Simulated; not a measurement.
Consider the substitution at a C–O bond: ethanol + `[SiH3]NP` → `CCN([SiH3])P` + H₂O.

Isolated molecules relaxed with PBE0-D4/def2-TZVP; ΔE leaves out vibrations. CCSD(T)/CBS is the MP2 limit (def2-TZVPP, def2-QZVPP) plus CCSD(T) − MP2 in def2-TZVPP, frozen cores. This one scheme is used for every species. DFT in def2-TZVPP. Each species was taken in one conformer, which may not be the lowest.

`CCO`:

Cartesian coordinates in Å:
```
C 0.715 0.164 -0.544
C -0.428 0.277 0.442
O -1.374 -0.763 0.307
H 1.400 1.010 -0.443
H 0.339 0.142 -1.568
H 1.293 -0.750 -0.373
H -0.984 1.202 0.271
H -0.039 0.320 1.469
H -0.922 -1.600 0.439
```

`[SiH3]NP`:

Cartesian coordinates in Å:
```
Si -1.037 0.208 0.510
N -0.012 -0.012 -0.861
P 1.662 -0.333 -0.835
H -1.027 -1.002 1.375
H -2.415 0.465 0.016
H -0.574 1.355 1.336
H -0.400 0.050 -1.787
H 1.708 -1.374 0.137
H 2.095 0.644 0.109
```

`CCN([SiH3])P`:

```xyz
15

C     0.861   -1.321   -0.888
C    -0.257   -0.935    0.062
N    -0.425    0.510    0.214
Si    0.322    1.280    1.573
P    -1.252    1.425   -0.955
H     0.937   -2.409   -0.966
H     1.821   -0.936   -0.537
H     0.682   -0.925   -1.890
H    -0.064   -1.368    1.051
H    -1.207   -1.361   -0.280
H    -0.090    2.703    1.589
H     1.809    1.193    1.518
H    -0.104    0.592    2.824
H    -0.643    0.968   -2.163
H    -2.390    0.584   -1.150
```

H₂O:

Cartesian coordinates in Å:
```
O 0.071 0.357 -0.137
H -0.088 0.102 0.774
H 0.016 -0.460 -0.637
```

```json
{"level": "PBE0-D4", "ΔE (kJ/mol)": "-17.3"}
{"level": "ωB97X-V", "ΔE (kJ/mol)": "-12.7"}
{"level": "B2PLYP", "ΔE (kJ/mol)": "-9.4"}
{"level": "r2SCAN", "ΔE (kJ/mol)": "-9.6"}
{"level": "HF/def2-TZVPP", "ΔE (kJ/mol)": "7.3"}
{"level": "MP2/def2-TZVPP", "ΔE (kJ/mol)": "-27.1"}
{"level": "MP2/def2-QZVPP", "ΔE (kJ/mol)": "-28.6"}
{"level": "SCS-MP2/def2-QZVPP", "ΔE (kJ/mol)": "-20.9"}
```

Task: What does CCSD(T)/CBS give? (Best estimate.)

Result: The calculation gave: -22.5 kJ/mol. The listed levels differ from it by 5.2, 9.8, 13.1, 12.9, 29.8, -4.6, -6.1, 1.6 kJ/mol.

Largest T1 diagnostic among the species: 0.012.

In def2-TZVPP, CCSD(T) changes the Hartree–Fock value by −27.4 kJ/mol (the triples alone add −4.1 kJ/mol) and MP2 changes it by −34.4 kJ/mol. The D4 term adds −15.8 kJ/mol with B3LYP and −9.0 kJ/mol with PBE0; it sums over pairs of atoms, weighted by their polarisabilities, and B3LYP, whose exchange is more repulsive, gets the larger term.

B3LYP here is the variant with VWN-RPA as its local correlation; programs differ in this.

CCSD(T)/CBS has its own doubt, a few kJ/mol and more with outer-core shells, so smaller differences from it don't rank the levels.

Wall times of runs on species here (3 to 15 atoms): CCSD(T)/def2-QZVPP single point, 1.4 s on 2 threads; PBE0-D4/def2-TZVPP single point (4 runs), 0.2 to 14 s each on 2 threads, plus one NVIDIA H100 GPU for one of the runs; wB97X-V/def2-TZVPP single point (4 runs), 0.5 to 11 s each on 2 threads, plus one NVIDIA H100 GPU for one of the runs; PBE0-D4/def2-TZVP relaxation (4 runs), 0.8 to 44 s each on 2 threads, plus one NVIDIA H100 GPU for one of the runs; CCSD(T)/def2-TZVPP single point (4 runs), 0.3 to 47 s each on 2 threads, plus one NVIDIA H100 GPU for one of the runs; PBE0-D4/def2-TZVP vibrational analysis (3 runs), 0.8 to 99 s each on 2 threads. They ran on AMD EPYC 7R13 or Arm Neoverse V1 (where recorded). Some hosts and some GPUs were shared, so the times are rough. The program was a development build.
